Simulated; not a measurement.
HKO, singlet, at a GFN2-xTB geometry (such geometries of metal compounds can be far from the true shape).

Here is a job for the program.
Input:
```yaml
crystal:
  periodic: [false, false, false]
  atoms:
    - {symbol: K, position_ang: [-0.51599211, -0.25332463, -0.43505305]}
    - {symbol: O, position_ang: [1.04778559, 0.44431587, 0.88093051]}
    - {symbol: H, position_ang: [1.42156540, 1.25864102, 1.21856393]}
basis:
  gaussian:
    orbitals: def2-TZVP
hamiltonian:
  xc: blyp
```

Question: What does this run give for the number of basis functions, total energy?

Answer: 
```json
{
 "number_of_basis_functions": "70",
 "total_energy": "-675.7828 Eh"
}
```
